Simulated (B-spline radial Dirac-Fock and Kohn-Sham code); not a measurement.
## X-ray emission lines of Fm⁵⁴⁺

System: Fm⁵⁴⁺, [Kr] 4d10.

Method: Dirac-Fock ΔSCF + Breit + QED. Computed with a B-spline atomic structure program. A line energy is the difference of two single-hole energies; the list is a selection of electric-dipole transitions between resolved j subshells. The model has no electron correlation.

| line | energy (keV) | wavelength (Å) |
| --- | --- | --- |
| Kβ2' (K-N3) | 140.942 | 0.087968 |
| Kβ2'' (K-N2) | 140.496 | 0.088248 |
| Kβ1 (K-M3) | 136.579 | 0.090778 |
| Kβ3 (K-M2) | 135.182 | 0.091716 |
| Kα1 (K-L3) | 121.055 | 0.10242 |
| Kα2 (K-L2) | 115.281 | 0.10755 |
| Lγ3 (L1-N3) | 26.604 | 0.46603 |
| Lγ2 (L1-N2) | 26.158 | 0.47397 |
| Lγ1 (L2-N4) | 25.962 | 0.47757 |
| Lγ5 (L2-N1) | 25.019 | 0.49555 |
| Lβ3 (L1-M3) | 22.242 | 0.55743 |
| Lβ1 (L2-M4) | 21.938 | 0.56517 |
| Lβ4 (L1-M2) | 20.845 | 0.59479 |
| Lβ2 (L3-N5) | 20.272 | 0.61161 |
| Lβ15 (L3-N4) | 20.187 | 0.61417 |
| Lη (L2-M1) | 19.478 | 0.63653 |
| Lβ6 (L3-N1) | 19.245 | 0.64424 |
| Lα1 (L3-M5) | 16.429 | 0.75466 |
| Lα2 (L3-M4) | 16.163 | 0.76708 |
| Lℓ (L3-M1) | 13.704 | 0.90474 |
